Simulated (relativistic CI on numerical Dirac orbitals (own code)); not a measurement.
## Level scheme of No⁹⁷⁺

These numbers are calculated, not measured: Dirac-Coulomb-Breit CI, separate exchange-only KLI orbitals for each configuration, model QED (radiative potential, 1s self-energy scaled to tabulated hydrogen-like ionisation energies), unscaled Slater integrals (own radial code, finite nucleus).

Configuration list (outside the closed core 1s2): 2s2.2p, 2s.2p2, 2p3, 2s2.3s, 2s2.3p, 2s2.3d, 2p2.3s, 2p2.3p, 2p2.3d, 2s.2p.3s, 2s.2p.3p, 2s.2p.3d, 2s2.4s, 2s2.4p, 2s2.4d, 2s2.4f. Levels of other configurations are missing.

```csv
No.,Configuration,Term,J,E (eV),%,Next component (%),jj configuration (%)
41,2s.2p.3d,2P°,3/2,26795.5,33,27 2D°,2s 2p1/2 3d5/2 (84)
42,2p2(1S).3d,2D,3/2,26809.0,43,31 4F,2p1/2^2 3d3/2 (99)
43,2p2(1S).3d,2D,5/2,27280.6,37,17 4D,2p1/2^2 3d5/2 (99)
44,2s.2p.3s,4P°,5/2,30926.7,100,,2s 2p3/2 3s (100)
45,2s.2p.3s,2P°,3/2,30975.5,73,26 4P°,2s 2p3/2 3s (100)
46,2s.2p.3s,2P°,1/2,31085.7,89,11 4P°,2s 2p3/2 3s (100)
47,2s.2p.3p,2D,5/2,31089.9,44,38 4D,2s 2p3/2 3p1/2 (100)
48,2s.2p.3p,4P,3/2,31094.4,45,27 4S,2s 2p3/2 3p1/2 (100)
49,2s.2p.3s,2P°,3/2,31102.8,83,17 4P°,2s 2p3/2 3s (100)
50,2s.2p.3p,2P,1/2,31234.1,45,29 2S,2s 2p3/2 3p1/2 (99)
51,2s.2p.3p,2D,3/2,31235.6,60,19 2P,2s 2p3/2 3p1/2 (99)
52,2p2(3P).3s,4P,3/2,31426.6,88,9 2P,2p1/2 2p3/2 3s (100)
53,2p2(1D).3s,2D,5/2,31440.5,66,34 4P,2p1/2 2p3/2 3s (100)
54,2p2(3P).3s,2P,1/2,31443.9,66,33 4P,2p1/2 2p3/2 3s (99)
55,2p2(1D).3s,2D,3/2,31454.9,64,35 2P,2p1/2 2p3/2 3s (99)
56,2p2(3P).3p,4P°,1/2,31528.1,50,28 4D°,2p1/2 2p3/2 3p1/2 (100)
57,2p2(3P).3p,4D°,3/2,31532.1,53,24 2D°,2p1/2 2p3/2 3p1/2 (100)
58,2p2(1D).3p,2F°,5/2,31540.1,51,30 2D°,2p1/2 2p3/2 3p1/2 (100)
59,2p2(1D).3p,2P°,3/2,31641.5,43,24 2D°,2p1/2 2p3/2 3p1/2 (99)
60,2s2.4s,2S,1/2,31725.1,100,,4s (100)
61,2s2.4p,2P°,1/2,31784.6,100,,4p1/2 (100)
62,2s2.4p,2P°,3/2,32625.3,100,,4p3/2 (100)
63,2s2.4d,2D,3/2,32655.3,100,,4d3/2 (100)
64,2s2.4d,2D,5/2,32853.0,100,,4d5/2 (100)
65,2s2.4f,2F°,5/2,32865.8,100,,4f5/2 (100)
66,2s2.4f,2F°,7/2,32957.7,100,,4f7/2 (100)
67,2s.2p.3p,4D,7/2,33096.6,100,,2s 2p3/2 3p3/2 (100)
68,2s.2p.3p,2P,3/2,33115.8,55,32 4S,2s 2p3/2 3p3/2 (100)
69,2s.2p.3p,4P,5/2,33145.3,53,43 2D,2s 2p3/2 3p3/2 (100)
70,2s.2p.3p,2S,1/2,33154.5,47,42 2P,2s 2p3/2 3p3/2 (100)
```

Energies count from the lowest computed level; ° marks odd parity. Percentages are summed over parent terms; the parents shown are those of the largest component, closed shells are left out there. Filled j subshells are mostly left out of the jj labels.

The mean weight of the leading LS term, summed over parents, in these 30 levels is 70 %, and that of the leading jj configuration (from the same eigenvectors) 99 %, so jj coupling describes them better and the LS labels are nominal.

At this charge energies of transitions that change n are usually good to better than 1 %, and those within a shell (Δn = 0) to a few per cent.

LS names give the leading component of a level, which can be under half, so a name can repeat, a term be missing and a line seem to break the LS rules.

Time and hardware: the run behind this needed 0.42 s of wall time on one thread (processor not recorded).
